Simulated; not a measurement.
Reactions of C$_{2}$H$_{8}$B$_{2}$ (`BC(B)C`).

Gas-phase electronic energies from the program, PBE0-D4/def2-TZVP geometries. CCSD(T)/CBS is the MP2 limit (def2-TZVPP, def2-QZVPP) plus CCSD(T) − MP2 in def2-TZVPP, frozen cores. This one scheme is used for every species, atoms too. Open shells (•) are unrestricted, without spin–orbit coupling. Spin–orbit coupling would lower the free atoms: a little for B, C. Bonds to Ge are less sure, by a few kJ/mol each and by 10 to 20 or more in all where they break to atoms, as the def2 sets lack core-valence functions. Scalar relativity is left out up to krypton. Each species was taken in one conformer, which may not be the lowest.

Order these by ΔE at CCSD(T)/CBS, lowest first. (Estimate.)
A. `BC(B)C` + `O[SiH3]` → `BC(B)O[SiH3]` + CH₄
B. `BC(B)C` + `OC(O)[O][GeH3]` → `BOC(O)O` + `B[CH](C)[GeH3]`
C. `BC(B)C` → `BB(C)C`
D. `BC(B)C` + `CO[SiH](O)F` → `BO[SiH](O)F` + `BC(C)C`
E. `BC(B)C` → `BCCB`
F. `BC(B)C` → 2 B• + 2 C• + 8 H•
G. `BC(B)C` → `BBCC`
H. `BC(B)C` + H–F → `BC(C)F` + BH₃

D (-39.5 kcal/mol), B (-24.1 kcal/mol), C (-6.8 kcal/mol), E (+1.1 kcal/mol), G (+6.0 kcal/mol), A (+11.1 kcal/mol), H (+26.6 kcal/mol), F (+1051.7 kcal/mol).

Largest T1 diagnostic: 0.014, for B•.

Wall-clock times of runs on species here (2 to 13 atoms): PBE0-D4/def2-TZVPP single point (16 runs), 0.15 to 6 s each; CCSD(T)/def2-TZVPP single point (16 runs), 0.25 s to 9.4 min each. They ran on 2 to 4 threads of various Arm Neoverse and Intel Xeon processors (where recorded). Some hosts were shared, and the program was a development build.
